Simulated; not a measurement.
The numbers below are computed, except where a source is named.
Problem. The berkelium ion Bk77+, configuration [Ar] 3d2 (the NIST ground configuration). Code: a radial shooting solver on a logarithmic mesh with Libxc functionals. Model: scalar-relativistic Kohn-Sham, BLYP, spin-polarised, spherical densities, finite nucleus; open shells are filled with parallel spins first (spin-orbit coupling, left out, can overturn this in heavy ions); Fermi nuclear charge, rms radius 5.82 fm (estimated from 0.836 A^(1/3) + 0.57 fm). Some entries of the table are withheld. Estimate them.

orbital  occ.  eigenvalue (eV)  <1/r> (bohr^-1)
1s up       1        -138706.9            135.3
1s down     1        -138706.7            135.3
2s up       1        -31692.81            32.12
2s down     1        -31678.64            32.14
2p up       3        -27038.66            26.02
2p down     3        -27026.16            26.03
3s up       1        -12259.39            12.42
3s down     1        -12240.22            12.40
3p up       3        -10938.39            10.72
3p down     3        -10919.99            10.71
3d up       2        -10047.96              (1)
3d down     0        -10024.79              (2)

Solution. 
(1) 3d up <1/r> (bohr^-1): 9.884
(2) 3d down <1/r> (bohr^-1): 9.877

The run behind this took 0.13 s of wall time on one thread (processor not recorded).
